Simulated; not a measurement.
Harmonic frequencies (cm⁻¹) at PBE0-D4/def2-TZVP from the program: 96, 113, 146, 335, 350, 482, 572, 601, 669, 767, 863, 935, 1282, 1458, 1469, 1902, 1920, 2191, 3073, 3162, 3175.

Which molecule is it?
A. `F[SiH2]CS`
B. `S[CH2][GeH2][Cl]`
C. `C[AsH][AlH2]`
D. `[SiH3][As]1C=C1`

C.

Wall-clock times of runs on species here: PBE0-D4/def2-TZVP vibrational analysis (4 runs), 79 s to 2 min each. They ran on 2 to 4 threads of AMD EPYC 7B13 (where recorded). Some shared hosts; development build.
